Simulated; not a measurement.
The structure below was handed to an optimiser as a first guess. [TiCl3(OSiH3)]+ (intended: bonds 3 Cl–Ti, 3 H–Si, 1 O–Si, 1 O–Ti), bond Si6-H8 stretched by 0.9 A.

```xyz
9

Ti    -0.9587     0.8956     0.8030
Cl    -0.7861     3.0190     0.9311
Cl    -0.5131     0.1579     2.7445
Cl    -3.0066     0.4309     0.4811
O      0.0598     0.1893    -0.3498
Si     1.0480    -1.0043    -0.8517
H      2.1629    -1.0355     0.1106
H      1.7545    -0.4172    -3.0351
H      0.2396    -2.2357    -0.8335
```
Charge +1, spin multiplicity 2.

Problem. Describe the outcome of relaxing it with PBE0/def2-TZVP, unrestricted.

Solution. After 27 energy evaluations the energy has fallen by 39.7 kcal/mol and the intended connectivity is restored. Against the start: No longer counted as bonds: Ti1–Si6 (3.22 → 3.51 Å), only a contact across the oxygen that passes the distance cutoff as Ti–O–Si straightens. Newly counted as bonds: Si6–H8 (2.37 → 1.57 Å). The end point (Cs): minimum.

Final geometry:
```xyz
9

Ti    -1.0588     0.9573     0.9155
Cl    -0.4210     2.9890     0.7698
Cl    -0.8726     0.1788     2.9120
Cl    -3.0209     0.6928     0.1172
O      0.1509    -0.1546    -0.0025
Si     1.1645    -1.0821    -0.8848
H      2.5883    -0.8130    -0.5980
H      0.7834    -0.2972    -2.1888
H      0.6864    -2.4710    -1.0403
```

Another start of this set ends 3.86 kcal/mol lower at this level (same bonds; that end against this one: O–Ti 1.70 against 1.88 Å; Cl–Ti 2.13/2.27 against 2.13/2.15 Å; sorted bond angles differing by up to 39°, perhaps another electronic state; C1). At the end point <S²> = 0.76. The multiplicity was held at 2; other spin states were not compared, and one may lie lower. Bonds are judged by distance (1.2 times the sum of covalent radii, 1.32 for bridging hydrogen, 1.5 where pieces are held stiffly; atoms across a flat four-ring of two O, N, S or halogen bridges, and doubly bridged s-block atoms, are not joined).
